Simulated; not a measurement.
Computed with an electronic-structure code on PBE0-D4/def2-TZVP structures; ΔE is electronic, products minus reactants. CBS: MP2 limit from def2 TZ/QZ plus the TZ coupled-cluster correction, frozen cores. This one scheme is used for every species. DFT in def2-TZVPP. B3LYP here is the variant with VWN-RPA as its local correlation; programs differ in this. Each species was taken in one conformer, which may not be the lowest.

Consider the formal exchange of groups at the Si–O bond: `BO[SiH2]B` + `FCCl` → `B[SiH2]C(F)Cl` + `BO`.

| level | ΔE (kcal/mol) | difference from CCSD(T)/CBS |
| --- | --- | --- |
| PBE-D4 | 20.0 | -3.6 |
| r2SCAN-D4 | 22.9 | -0.7 |
| PBE0-D4 | 21.9 | -1.7 |
| B3LYP-D4 | 23.8 | 0.2 |
| ωB97X-V | 23.3 | -0.3 |
| ωB97M-V | 23.0 | -0.6 |
| B2PLYP | 24.7 | 1.1 |
| PBE | 20.6 | -3.0 |
| r2SCAN | 23.1 | -0.5 |
| PBE0 | 22.4 | -1.2 |
| B3LYP | 24.7 | 1.1 |
| HF/def2-TZVPP | 29.9 | 6.3 |
| MP2/def2-TZVPP | 24.1 | 0.5 |
| SCS-MP2/def2-TZVPP | 25.1 | 1.5 |
| CCSD/def2-TZVPP | 24.6 | 1.0 |
| CCSD(T)/def2-TZVPP | 23.7 | 0.1 |
| HF/def2-QZVPP | 30.3 | 6.7 |
| MP2/def2-QZVPP | 24.2 | 0.6 |
| SCS-MP2/def2-QZVPP | 25.2 | 1.6 |
| HF/CBS(def2) | 30.4 | 6.8 |
| MP2/CBS(def2) | 24.0 | 0.4 |
| CCSD/CBS(def2) | 24.5 | 0.9 |
| CCSD(T)/CBS | 23.6 | 0 |

Largest T1 diagnostic among the species: 0.014.

From PBE to PBE0 (25 % exact exchange), in def2-TZVPP and without D4, ΔE moves by +1.8 kcal/mol. The D4 term adds −0.9 kcal/mol with B3LYP and −0.5 kcal/mol with PBE0; it sums over pairs of atoms, weighted by their polarisabilities, and B3LYP, whose exchange is more repulsive, gets the larger term.

CCSD(T)/CBS has its own doubt, a few kJ/mol and more with outer-core shells, so smaller differences from it don't rank the levels.

Wall times of runs on species here (5 to 10 atoms): PBE-D4/def2-TZVPP single point (4 runs), 0.7 to 3 s each; B97M-V/def2-TZVPP single point (3 runs), 2.2 to 12 s each; r2SCAN-D4/def2-TZVPP single point (4 runs), 1.4 to 6 s each; PBE0-D4/def2-TZVP vibrational analysis (3 runs), 9.5 s to 2.2 min each; CCSD(T)/def2-QZVPP single point (2 runs), 20 to 37 s each; CCSD(T)/def2-TZVPP single point (4 runs), 2.4 s to 2.3 min each. They ran on 2 to 4 threads of Arm Neoverse V1 or Arm Neoverse V2 (where recorded). Some hosts were shared, and the program was a development build.
